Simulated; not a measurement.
Reactions of C2H6AlBr, SMILES `[AlH2][CH2]CBr`.

Isolated molecules relaxed with PBE0-D4/def2-TZVP; ΔE leaves out vibrations. CCSD(T)/CBS is the MP2 limit (def2-TZVPP, def2-QZVPP) plus CCSD(T) − MP2 in def2-TZVPP, frozen cores. This one scheme is used for every species. DFT in def2-TZVPP. def2 core potentials past Kr. For Br, Sn outer-core shells are correlated without core-valence functions, which leaves a few kJ/mol of doubt a bond. Scalar relativity is left out up to krypton. One conformer a species, not always the lowest. Close contacts that the SMILES don't draw, and that count in the energies: Al···N 2.27 Å in `BNC[CH2][AlH2]`.

```csv
reaction,CCSD(T)/CBS(def2) (kJ/mol)
`[AlH2][CH2]CBr` + H–F → `F[CH2][AlH2]` + `CBr`,?
`[AlH2][CH2]CBr` + H₂ → `CBr` + `[CH3][AlH2]`,-61
`[AlH2][CH2]CBr` + HCl → `ClCBr` + `[CH3][AlH2]`,35
`[AlH2][CH2]CBr` + `OC=S` → `[AlH2][O]C=S` + `CCBr`,-149
`[AlH2][CH2]CBr` + `N[SiH2]N` → `N[SiH2]N[CH2][AlH2]` + `CBr`,61
`[AlH2][CH2]CBr` + `CC` → `CCCCBr` + `[AlH3]`,31
`[AlH2][CH2]CBr` + `[SiH3]BO[SiH3]` → `[AlH2][B]([SiH3])O[SiH3]` + `CCBr`,24
`[AlH2][CH2]CBr` + `COC` → `CO[CH2][AlH2]` + `CCBr`,11
`[AlH2][CH2]CBr` + `BN` → `BNC[CH2][AlH2]` + HBr,?
`[AlH2][CH2]CBr` + `[OH][SnH3]` → `[OH][SnH2][AlH2]` + `CCBr`,?
```

(1) Fill in the missing values. (An estimate is asked.)

Largest T1 diagnostic: 0.018, for `[AlH2][O]C=S`.

Answers

(1) Computed: `[AlH2][CH2]CBr` + H–F → `F[CH2][AlH2]` + `CBr`: +83.0 kJ/mol; `[AlH2][CH2]CBr` + `BN` → `BNC[CH2][AlH2]` + HBr: -1.5 kJ/mol; `[AlH2][CH2]CBr` + `[OH][SnH3]` → `[OH][SnH2][AlH2]` + `CCBr`: -52.1 kJ/mol.

Wall-clock times of runs on species here (2 to 14 atoms): PBE0-D4/def2-TZVPP single point (25 runs), 0.05 to 4.6 s each on 2 to 4 threads, plus one NVIDIA H100 GPU for one of the runs; PBE0-D4/def2-TZVP vibrational analysis (22 runs), 0.15 s to 3.2 min each on 2 to 4 threads, plus one NVIDIA H100 GPU for one of the runs. They ran on various AMD EPYC, Arm Neoverse and Intel Xeon processors (where recorded). Some hosts and some GPUs were shared, so the times are rough. The program was a development build.
